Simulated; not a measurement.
Trial structure: HfI4, start shape: square planar.

```xyz
5

Hf     0.0000     0.0000     0.0000
I      3.2978     0.0000     0.0000
I      0.0000     3.2978     0.0000
I     -3.2978     0.0000     0.0000
I      0.0000    -3.2978     0.0000
```
Charge 0, spin multiplicity 1.

Method: PBE-D3(BJ)/def2-TZVP with def2 ECPs, restricted.

After 7 energy evaluations the energy has fallen by 81.8 kcal/mol and the intended bonds are there, in a shape that is square planar. The end point (D4h): first-order saddle, 49i cm⁻¹. The lowest imaginary mode moves mainly I2, I3, I4, I5. The symmetry of the start probably held the run here.
Followed downhill from there, the structure relaxes by a further 46.2 kcal/mol and now the bonds are those of the previous point, in a shape that is tetrahedral (now against before: Hf–I 2.69 against 2.76 Å; sorted bond angles differing by up to 71°). The end point (Td): minimum.

Final geometry:
```xyz
5

Hf     0.0000     0.0000     0.0000
I      2.1965     0.0000     1.5534
I      0.0000     2.1965    -1.5534
I     -2.1965     0.0000     1.5534
I      0.0000    -2.1965    -1.5534
```

Spin–orbit coupling is left out, which matters for heavy atoms. Bonds are judged by distance (1.2 times the sum of covalent radii, 1.32 for bridging hydrogen, 1.5 where pieces are held stiffly; atoms across a flat four-ring of two O, N, S or halogen bridges, and doubly bridged s-block atoms, are not joined).
